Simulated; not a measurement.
Input (wB97X/def2-TZVPD):

Input:
```yaml
crystal:
  periodic: [false, false, false]
  atoms:
    - {symbol: Pb, position_ang: [0.00370110, -0.00395228, 0.48272304]}
    - {symbol: Cl, position_ang: [1.30562040, 1.59907514, -1.16127885]}
    - {symbol: Cl, position_ang: [-1.32347278, -1.58001119, -1.16714994]}
basis:
  gaussian:
    orbitals: def2-TZVPD
hamiltonian:
  xc: {name: wB97X}
total_charge: -1
magnetization: {spin_polarized: true, initial_magnetization: 1}
```

End of the output:

```
integrals: 0.11 GiB planned
1042 factors; their error is unknown
integrals: 0.14 GiB planned
258 factors; integrals over basis functions are off by at most 3.1e-5 eV
mean field: 1.21 GiB planned
mean field evaluation 1: about -30299.5380 eV, gradient 9.6e0 eV
mean field evaluation 2: about -30299.8771 eV, gradient 7.9e0 eV
mean field evaluation 4: about -30300.1237 eV, gradient 4.3e-1 eV
mean field evaluation 8: about -30300.1555 eV, gradient 9.7e-2 eV
mean field evaluation 16: about -30300.1556 eV, gradient 1.5e-4 eV
mean field -30300.15558938 eV, -1113.5101797267 hartree, gradient 6.3e-5 eV, S^2 0.752083; 1 other end points of the search recorded, 0 dependent functions left out
reference -30300.15555499 eV, -1113.5101784630 hartree; 29, 28 occupied and 119, 120 virtual orbitals, 1042 factors
Total energy: -30300.15555499 eV, -1113.5101784630 hartree
```
